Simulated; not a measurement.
Input:

Input:
```yaml
crystal:
  periodic: [false, false, false]
  atoms:
    - {symbol: La, position_ang: [0.09312442, -0.49573003, -0.61889396]}
    - {symbol: Br, position_ang: [-0.25941605, 2.21777587, -0.97675781]}
    - {symbol: Br, position_ang: [0.10775627, -1.41044410, 1.98467084]}
basis:
  gaussian:
    orbitals: def2-TZVPD
hamiltonian:
  xc: {name: B2PLYP}
total_charge: -1
magnetization: {spin_polarized: false}
correlation: {electrons: outside_noble_gas}
```

Q: What final total energy does it print?

A: -5179.10014 Eh (B2PLYP/def2-TZVPD). The basis has 157 functions.

The spin-restricted solution used here is unstable: unrestricted orbitals would lower the mean-field energy. This state (charge -1, closed-shell singlet) is run at the relaxed geometry of the species with charge 0 and multiplicity 2.
